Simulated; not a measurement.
Reactions of `F[B]1[CH2][GeH2]1`.

Program: an electronic-structure code. Geometries: PBE0-D4/def2-TZVP. ΔE: electronic, gas phase. CCSD(T)/CBS is the MP2 limit (def2-TZVPP, def2-QZVPP) plus CCSD(T) − MP2 in def2-TZVPP, frozen cores. This one scheme is used for every species, atoms too. DFT in def2-TZVPP. Open shells (•) are unrestricted, without spin–orbit coupling. Spin–orbit coupling would lower the free atoms: a little for B, C, F; clearly for Ge. For Ge outer-core shells are correlated without core-valence functions, so the limit isn't a true one: a few kJ/mol of doubt a bond, and 10 to 20 or more in all where bonds break to atoms. Scalar relativity is left out up to krypton. One conformer a species, not always the lowest.

```
                                                      reaction  CCSD(T)/CBS(def2) (kcal/mol)
                   `F[B]1[CH2][GeH2]1` → `[F][GeH]1[BH][CH2]1`                          11.2
               `F[B]1[CH2][GeH2]1` → B• + C• + F• + Ge• + 4 H•                         669.0
`F[B]1[CH2][GeH2]1` + `CCCF` → `[BH]1[CH2][GeH2]1` + `CC(F)CF`                             ?
          `F[B]1[CH2][GeH2]1` + H₂ → `[BH]1[CH2][GeH2]1` + H–F                          20.6
```

Problem. Fill in the missing values. (Best estimate.)

Solution. Computed: `F[B]1[CH2][GeH2]1` + `CCCF` → `[BH]1[CH2][GeH2]1` + `CC(F)CF`: +43.3 kcal/mol.

Largest T1 diagnostic: 0.014, for B•.

Wall times of runs on species here (2 to 11 atoms): CCSD(T)/def2-QZVPP single point (2 runs), 0.15 to 0.75 s each on 2 threads; PBE0-D4/def2-TZVP vibrational analysis (7 runs), 0.15 s to 2.3 min each on 2 to 4 threads. They ran on various Arm Neoverse and Intel Xeon processors (where recorded). Some hosts were shared with other jobs. The program was a development build.
